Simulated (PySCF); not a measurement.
Species: NbCp2(NCO)2, C₁₂H₁₀N₂NbO₂ (doublet state).
Bonds: Nb1–C2, Nb1–C3, Nb1–C4, Nb1–C5, Nb1–C6, Nb1–C12, Nb1–C13, Nb1–C14, Nb1–C15, Nb1–C16, Nb1–N22, Nb1–N25, C2–C3, C2–C6, C3–C4, C4–C5, C5–C6, C12–C13, C12–C16, C13–C14, C14–C15, C15–C16, N22–C23, C23–O24, N25–C26, C26–O27. Hydrogens: H7 on C2; H8 on C3; H9 on C4; H10 on C5; H11 on C6; H17 on C12; H18 on C13; H19 on C14; H20 on C15; H21 on C16.

Computed by this run: PBE0-D3(BJ)/def2-SVP geometry optimisation, gas phase, def2 core potentials past Kr in PySCF; unrestricted, density fitting, grid level 1; the optimiser is geomeTRIC in internal coordinates, started from a GFN2-xTB structure with every atom displaced at random (about 0.03 Å).

Step 5: E = -21198.5658 eV
```
atom  x, y, z in Å  |  force x, y, z in eV/Å
Nb1     0.1220   -0.0394   -0.0192   -0.599   0.201   0.065
C2     -1.7775    0.1884    1.4208    0.046  -0.006  -0.046
C3     -0.8575    1.2104    1.7725    0.026  -0.016   0.017
C4      0.2753    0.5750    2.3543    0.103  -0.062  -0.095
C5      0.0671   -0.8158    2.3258    0.119   0.006  -0.044
C6     -1.1926   -1.0697    1.7267    0.032  -0.067  -0.007
H7     -2.7680    0.3399    0.9995   -0.022   0.020   0.010
H8     -1.0013    2.2822    1.6459    0.010   0.005   0.045
H9      1.1871    1.0696    2.6804   -0.017   0.029   0.045
H10     0.7860   -1.5751    2.6258   -0.003   0.025   0.043
H11    -1.6348   -2.0514    1.5641   -0.019   0.006   0.016
C12    -1.7993   -0.4975   -1.4646    0.032  -0.048   0.044
C13    -0.6610   -1.1011   -2.0365    0.053  -0.088  -0.023
C14     0.2399   -0.0645   -2.4002    0.172  -0.044   0.046
C15    -0.3598    1.1782   -2.0695    0.161  -0.007  -0.062
C16    -1.6120    0.9141   -1.4847    0.066   0.070   0.041
H17    -2.6625   -1.0291   -1.0676   -0.024   0.020  -0.018
H18    -0.4802   -2.1684   -2.1474   -0.027  -0.003  -0.006
H19     1.2329   -0.2012   -2.8235   -0.009   0.004  -0.014
H20     0.1119    2.1506   -2.1944   -0.079   0.033   0.002
H21    -2.2957    1.6682   -1.0982   -0.048  -0.031  -0.015
N22     1.6919    1.2744   -0.0464    0.050  -0.026   0.004
C23     2.6189    2.0313   -0.0335    0.058   0.064  -0.009
O24     3.5202    2.7948   -0.0237   -0.074  -0.068   0.000
N25     1.4991   -1.5469   -0.0570    0.386  -0.386  -0.032
C26     2.3768   -2.3693   -0.0616   -0.379   0.353  -0.009
O27     3.2204   -3.1932   -0.0671   -0.014   0.019   0.002
```

Step 6: E = -21198.5773 eV
```
atom  x, y, z in Å  |  force x, y, z in eV/Å
Nb1     0.1099   -0.0333   -0.0164   -0.477   0.140   0.035
C2     -1.7762    0.1895    1.4316   -0.027  -0.001  -0.043
C3     -0.8595    1.2132    1.7858    0.032   0.034  -0.013
C4      0.2798    0.5812    2.3565    0.085  -0.127  -0.111
C5      0.0744   -0.8114    2.3260    0.133   0.048  -0.029
C6     -1.1884   -1.0673    1.7356    0.029  -0.098  -0.025
H7     -2.7694    0.3409    1.0152   -0.009   0.012   0.015
H8     -1.0118    2.2846    1.6662    0.024   0.005   0.033
H9      1.1969    1.0743    2.6694   -0.033   0.041   0.067
H10     0.7985   -1.5676    2.6208   -0.005   0.013   0.038
H11    -1.6293   -2.0500    1.5741   -0.015   0.011   0.015
C12    -1.7953   -0.5021   -1.4757   -0.011  -0.008   0.065
C13    -0.6544   -1.1052   -2.0405    0.068  -0.087  -0.026
C14     0.2498   -0.0690   -2.3998    0.139  -0.048   0.069
C15    -0.3535    1.1733   -2.0771    0.104   0.035  -0.024
C16    -1.6090    0.9104   -1.4968    0.076   0.039   0.051
H17    -2.6599   -1.0338   -1.0813   -0.022   0.023  -0.023
H18    -0.4784   -2.1733   -2.1510   -0.001   0.002   0.003
H19     1.2487   -0.2031   -2.8099   -0.017  -0.013  -0.028
H20     0.1142    2.1477   -2.2013   -0.059   0.024  -0.001
H21    -2.2952    1.6636   -1.1126   -0.047  -0.026  -0.027
N22     1.6839    1.2743   -0.0398    0.066   0.007  -0.015
C23     2.6125    2.0299   -0.0266   -0.127  -0.116   0.004
O24     3.5153    2.7876   -0.0135    0.102   0.092  -0.007
N25     1.4851   -1.5459   -0.0600   -0.057   0.047  -0.025
C26     2.3578   -2.3642   -0.0735    0.077  -0.093   0.006
O27     3.2007   -3.1900   -0.0852   -0.028   0.041  -0.004
```

Step 7: E = -21198.5849 eV
```
atom  x, y, z in Å  |  force x, y, z in eV/Å
Nb1     0.0988   -0.0276   -0.0135   -0.326   0.091   0.007
C2     -1.7762    0.1900    1.4384   -0.038  -0.012  -0.007
C3     -0.8610    1.2147    1.7951    0.020   0.041  -0.021
C4      0.2828    0.5839    2.3564    0.069  -0.130  -0.079
C5      0.0808   -0.8095    2.3238    0.110   0.072  -0.002
C6     -1.1848   -1.0670    1.7400    0.015  -0.070  -0.034
H7     -2.7724    0.3422    1.0287    0.000   0.001   0.011
H8     -1.0177    2.2867    1.6866    0.025   0.003   0.013
H9      1.1985    1.0796    2.6696   -0.032   0.033   0.059
H10     0.8078   -1.5625    2.6194   -0.009   0.004   0.021
H11    -1.6259   -2.0500    1.5813   -0.012   0.006   0.007
C12    -1.7906   -0.5049   -1.4822   -0.027   0.002   0.046
C13    -0.6470   -1.1084   -2.0405    0.055  -0.065  -0.022
C14     0.2602   -0.0724   -2.3950    0.098  -0.028   0.056
C15    -0.3471    1.1704   -2.0815    0.051   0.054   0.001
C16    -1.6049    0.9080   -1.5050    0.042   0.014   0.036
H17    -2.6594   -1.0347   -1.0942   -0.015   0.018  -0.018
H18    -0.4732   -2.1770   -2.1500    0.015   0.003   0.012
H19     1.2622   -0.2055   -2.7976   -0.017  -0.020  -0.028
H20     0.1124    2.1485   -2.2075   -0.025   0.008  -0.002
H21    -2.2988    1.6581   -1.1287   -0.028  -0.011  -0.027
N22     1.6791    1.2734   -0.0353    0.051   0.013  -0.019
C23     2.6096    2.0266   -0.0251   -0.165  -0.152   0.005
O24     3.5147    2.7808   -0.0146    0.147   0.131  -0.007
N25     1.4717   -1.5445   -0.0626   -0.321   0.298  -0.008
C26     2.3419   -2.3598   -0.0837    0.334  -0.328   0.006
O27     3.1860   -3.1848   -0.1022   -0.016   0.025  -0.004
```

Problem. Estimate the geometry and energy of step 8. (The exact step hangs on the optimiser's Hessian estimate; all steps are aligned on step 7, rigid shifts and turns removed.)

Solution. E = -21198.5909 eV, largest force 0.470 eV/Å
```
atom  x, y, z in Å  |  force x, y, z in eV/Å
Nb1     0.0871   -0.0214   -0.0105   -0.139   0.039  -0.023
C2     -1.7770    0.1892    1.4452   -0.021  -0.018   0.026
C3     -0.8620    1.2151    1.8031   -0.010   0.024  -0.011
C4      0.2852    0.5843    2.3562    0.050  -0.086  -0.031
C5      0.0870   -0.8088    2.3206    0.069   0.060   0.029
C6     -1.1812   -1.0685    1.7422   -0.002  -0.019  -0.030
H7     -2.7765    0.3420    1.0434    0.004  -0.007   0.000
H8     -1.0207    2.2879    1.7066    0.016   0.002  -0.007
H9      1.1957    1.0849    2.6772   -0.020   0.014   0.033
H10     0.8156   -1.5591    2.6186   -0.007  -0.007   0.001
H11    -1.6226   -2.0516    1.5859   -0.005   0.004  -0.001
C12    -1.7864   -0.5062   -1.4876   -0.022  -0.002   0.012
C13    -0.6389   -1.1104   -2.0381    0.018  -0.033  -0.014
C14     0.2708   -0.0745   -2.3876    0.052   0.004   0.027
C15    -0.3407    1.1695   -2.0839    0.005   0.049   0.012
C16    -1.6010    0.9068   -1.5126   -0.007  -0.003   0.012
H17    -2.6607   -1.0331   -1.1082   -0.007   0.007  -0.006
H18    -0.4645   -2.1791   -2.1447    0.021   0.002   0.017
H19     1.2744   -0.2081   -2.7856   -0.011  -0.020  -0.018
H20     0.1102    2.1510   -2.2125    0.010  -0.006  -0.002
H21    -2.3049    1.6536   -1.1483   -0.004   0.005  -0.019
N22     1.6758    1.2729   -0.0326    0.018   0.002  -0.012
C23     2.6081    2.0232   -0.0284   -0.095  -0.085  -0.001
O24     3.5160    2.7757   -0.0249    0.087   0.077  -0.003
N25     1.4577   -1.5427   -0.0647   -0.340   0.312   0.010
C26     2.3277   -2.3574   -0.0917    0.344  -0.320   0.003
O27     3.1733   -3.1807   -0.1164   -0.005   0.004  -0.002
```

The energy changes by -0.0059 eV. The first-order estimate −F·Δx gives -0.0087 eV and the mean of the old and new forces, exact on a quadratic surface, -0.0060 eV. The step makes an angle of 80° with the force vector and moves no atom by more than 0.021 Å.

The cost below is that of the whole optimisation. The run took 48 min of wall time on one thread of an Arm Neoverse V2 (shared host), and the process peaked at 2.4 GiB of memory.
